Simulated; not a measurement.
Species: the curium ion Cm45+. Configuration: [Kr] 4d10 4f5 (the NIST ground configuration). Calculated with a radial shooting solver on a logarithmic mesh with Libxc functionals: non-relativistic Kohn-Sham, LDA (Slater exchange, Perdew-Wang correlation), spin-unpolarised, spherical densities, point nucleus; relativity is left out, which matters for an element this heavy.

X-ray form factor f0, the Fourier transform of the density (f0(0) = 51):

| sin(theta)/lambda (1/angstrom) | f0 (electrons) |
|---|---|
| 0.05 | 50.945 |
| 0.1 | 50.780 |
| 0.15 | 50.508 |
| 0.2 | 50.130 |
| 0.25 | 49.650 |
| 0.3 | 49.072 |
| 0.4 | 47.646 |
| 0.5 | 45.902 |
| 0.6 | 43.900 |
| 0.8 | 39.379 |
| 1 | 34.602 |
| 1.25 | 28.943 |
| 1.5 | 24.152 |
| 2 | 17.725 |

Cost: the run behind this needed 0.09 s of wall time on one thread (processor not recorded).
